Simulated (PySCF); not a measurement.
Unrelated species, one level of theory. Level of theory: TDDFT PBE0/def2-SVPD, vertical, gas phase, core orbitals frozen in the response in PySCF 2.14.0, density-fitted response routines. Geometries: GFN2-xTB; one conformer of each isolated species. Triplets are in the Tamm–Dancoff approximation. 'Strongest' means the level of largest summed f among the lowest 8 singlets; it needn't be the same kind of state in each.

Question: Rank by computed HOMO–LUMO gap, lowest first.
A. `FC(F)(F)CN1C=NN=C1`
B. `c1(C(F)(F)F)ccpcc1`
C. `C1COCCN1`
D. `CCCNC=O`
E. `CCNC(C)=O`

Answer: B (5.57 eV), C (6.97 eV), A (7.11 eV), E (7.73 eV), D (7.94 eV).

```csv
SMILES,gap (eV),strongest (eV),f (S1),LUMO (eV),first f ≥ 0.01 (nm),HOMO (eV),S1 mainly
FC(F)(F)c1ccpcc1,5.57,6.78,0.016,-2.18,258,-7.75,H-1→L (99%)
C1COCCN1,6.97,7.65,0.013,0.74,215,-6.23,H→L (95%)
FC(F)(F)Cn1cnnc1,7.11,6.87,0.000,-0.38,194,-7.49,H→L (93%)
CCNC(C)=O,7.73,7.14,0.001,0.43,185,-7.30,H→L+1 (80%)
CCCNC=O,7.94,7.38,0.001,0.43,180,-7.51,H→L+1 (73%)
```

H and L stand for HOMO and LUMO.

Time and hardware: 5 timed runs behind this (TDDFT PBE0/def2-SVPD; inputs of 14 to 15 atoms) took 22 s to 2.2 min of wall time each (median 29 s), on one thread (processor not recorded).
